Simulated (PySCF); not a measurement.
## Does the structure fit the spectrum?

A compound C4H9NOSi gives the data below (simulated from a calculation) and was assigned the structure `C=NC(=C)O[SiH2]C`.

13C{1H} NMR (computed): δ 177.9 (C), 141.8 (CH), 139.1 (CH2), 24.3 (CH3).

1H NMR (600 MHz, computed): δ 6.47 (m, 1H), 6.45 (m, 1H), 5.98 (m, 1H), 5.09 (d, 2H), 4.46 (br s, 1H), 2.06 (s, 3H).

Method: NMR shieldings at PBE0/pcSseg-1/GIAO, structure optimised with GFN2-xTB, in PySCF 2.14 (no solvent model, relativity neglected, one conformer, rapidly exchanging positions averaged).

δ = σ(ref) − σ, references computed at the same level: 1H (σref 31.72) and 13C (σref 186.93) vs TMS.

Q: Compare with the shifts computed for the proposed structure, pairing carbons in order of shift.

A: Atom-mapped SMILES (the numbers label the heavy atoms): `[CH2:1]=[N:2][C:3](=[CH2:4])[O:5][SiH2:6][CH3:7]`; H(Xn) means a hydrogen on atom n.

```tsv
atom	computed for proposal	given list	difference
C3	164.1	177.9	-13.8
C1	152.5	141.8	+10.7
C4	101.6	139.1	-37.5
C7	-3.4	24.3	-27.7
```

The rms difference is 24.9 ppm and the largest -37.5 ppm at C4 (β carbon of an enol-ether or enamine type C=C). The carbon types in order of shift don't match either: C, CH2, CH2, CH3 for the proposal against C, CH, CH2, CH3 in the data. The proposal doesn't fit.

Q: Which isomer fits?

A: `C=C[SiH2]NC(C)=O`.

Carbon types of the structure: 1 × C, 1 × CH, 1 × CH2, 1 × CH3, leaving 3 H on heteroatoms. δC 177.9: amide carbonyl carbon; lone-pair donation from the attached heteroatom keeps it upfield of a ketone carbonyl. δC 141.8: alkene CH; as expected for a trigonal carbon in a double bond. δC 139.1: terminal =CH2 carbon; as expected for a trigonal carbon in a double bond. δH 4.46: hydrogen on an amide-type nitrogen; exchangeable; this is the value without hydrogen bonding to other molecules.

The data come from this structure; uniqueness wasn't tested.

The OH or NH signal is concentration- and solvent-dependent in practice; the value given is the gas-phase one. Shifts are as computed. Against solution values, carbons near 30 ppm lie about +3 ppm off and those near 130 ppm about +5 ppm. Of 1211 compounds with measured shifts, 218 miss one by over three times the rms of a fit or turn the order of signals round; such compounds aren't used in these exercises. The C=O carbon of an acid or of an amide with N–H lies up to 10 ppm further downfield in solution, through hydrogen bonding that the calculation lacks. No couplings were computed; multiplicities are counted from neighbouring protons, with m where these are inequivalent, close in shift, in a saturated or five-membered ring or joined by F or P, and br s for small geminal =CH2 splittings.

Of two timed runs behind this (PBE0/pcSseg-1 NMR shielding; inputs of 16 atoms), the shorter took 43 s of wall time and the longer 68 s, on one thread of Arm Neoverse N1 or Intel Xeon at 2.5 GHz. The hosts were shared with other jobs, which can slow a run.
